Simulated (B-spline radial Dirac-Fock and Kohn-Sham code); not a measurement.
## Elastic and transport cross sections of uranium for electrons

These are calculated numbers from a B-spline atomic structure program; the model is relativistic (Dirac) partial waves in the static field of the Dirac-Fock atom with Furness-McCarthy exchange, without polarisation or absorption potentials. Below a few hundred eV the neglected polarisation potential matters, most of all at small angles. σ_tr1 and σ_tr2 weight the cross section with 1 − P₁ and 1 − P₂ of cos θ; "backward" is the share scattered beyond 90°.

```csv
energy (eV),σ (a₀²),σ_tr1 (a₀²),σ_tr2 (a₀²),σ/σ_tr1,backward (%)
50,60.0,18.8,14.7,3.19,16
52.4,58.6,18.7,14.2,3.14,16
66.5,51.3,18.6,13.8,2.75,19
71.2,49.0,18.6,14.2,2.64,20
75,47.3,18.5,14.6,2.55,20
85.2,42.9,18.0,15.6,2.38,21
93.8,39.5,17.3,16.2,2.28,21
100,37.3,16.7,16.3,2.24,21
188,24.6,7.99,11.1,3.08,11
200,24.3,7.41,10.5,3.28,9.5
225,23.9,6.52,9.59,3.66,7.9
253,23.6,5.87,8.88,4.02,7.1
300,23.2,5.24,8.04,4.44,7.0
318,23.1,5.08,7.79,4.55,7.2
358,22.7,4.81,7.28,4.72,7.7
365,?,?,?,?,?
500,20.9,4.19,5.79,4.98,8.7
603,19.5,3.84,4.93,5.08,8.7
```

Question: Fill in the row for 365 eV.

Answer: σ = 22.6 a₀², σ_tr1 = 4.77 a₀², σ_tr2 = 7.20 a₀², σ/σ_tr1 = 4.74, backward 7.8 %. The ratio σ/σ_tr1 is roughly the number of elastic collisions that randomise the direction.
